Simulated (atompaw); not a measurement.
**Scattering properties, PAW (atompaw) potential for silver**

```json
{"Element": "silver (Ag)", "Generator": "atompaw 4.2.0.5", "Type": "PAW", "Functional": "LDA (PW92)", "Relativity": "scalar-relativistic", "Frozen core": "[Ar] 3d10 4s2", "Valence charge": "17", "Reference configuration": "4p6 4d10 5s0 5p0 (charge +1)", "Partial waves": "5s (bound, empty): rc 2.80 bohr; 5s channel at 3.25 Ry: rc 2.80 bohr; 4p (bound): rc 1.70 bohr; 5p (bound, empty): rc 2.80 bohr; 4d (bound): rc 1.30 bohr; 4d channel at -0.7 Ry: rc 1.30 bohr", "Local potential": "bessel scheme, radius 1.85 bohr", "Core correction": "smooth core density matched at 1.45 bohr", "Augmentation charge": "gaussian compensation charge, radius 2.40 bohr; PAW radius 2.80 bohr; waves and projectors: custom polynom vanderbiltortho"}
```

The phase is arctan(r·u′/u) with u = r·R(r), unwrapped; energies in Ry, scanned from -7 to 5 Ry. A pole is an energy at which the radial function vanishes at the test radius. The pseudo phase is shifted by a multiple of π to meet the all-electron one at the reference energy, and phase errors are pseudo minus all-electron; the curves can meet again beyond the range given. Levels narrower than the energy grid can be missing from the lists of poles.

```json
{"channel": "s", "radius (bohr)": "2.80", "reference energy (Ry)": "-0.85", "poles, all-electron": "0.59", "poles, pseudo": "0.58, 2.70", "unbroken range about the reference energy with phases within 0.05 rad": "below 2.7", "phase error 1 Ry above the reference energy (rad)": "-0.000"}
{"channel": "p", "radius (bohr)": "2.80", "reference energy (Ry)": "-0.47", "poles, all-electron": "-4.90, 1.68", "poles, pseudo": "-4.90, 1.68", "unbroken range about the reference energy with phases within 0.05 rad": "below 4.6", "phase error 1 Ry above the reference energy (rad)": "-0.001"}
{"channel": "d", "radius (bohr)": "2.80", "reference energy (Ry)": "-1.17", "poles, all-electron": "-1.03, 3.76", "poles, pseudo": "-1.03, 3.77", "unbroken range about the reference energy with phases within 0.05 rad": "the whole range", "phase error 1 Ry above the reference energy (rad)": "+0.000"}
```

Phases in the p channel:

```
E (Ry)  all-electron  pseudo
 -7.00         1.425   1.425
 -6.52         1.418   1.418
 -6.04         1.410   1.410
 -5.56         1.400   1.400
 -5.08         1.373   1.373
 -4.60        -1.746  -1.746
 -4.12        -1.766  -1.766
 -3.64        -1.784  -1.784
 -3.16        -1.807  -1.807
 -2.68        -1.837  -1.837
 -2.20        -1.880  -1.880
 -1.72        -1.949  -1.950
 -1.24        -2.080  -2.081
 -0.76        -2.413  -2.413
 -0.28        -3.425  -3.425
  0.20        -4.255  -4.255
  0.68        -4.519  -4.519
  1.16        -4.636  -4.637
  1.64        -4.707  -4.708
  2.12        -4.761  -4.761
  2.60        -4.809  -4.810
  3.08        -4.862  -4.862
  3.56        -4.930  -4.929
  4.04        -5.043  -5.036
  4.52        -5.290  -5.258
  5.00        -6.084  -5.921
```

Time and hardware: the atompaw run behind this took 3 s (wall time) on one thread (processor not recorded).
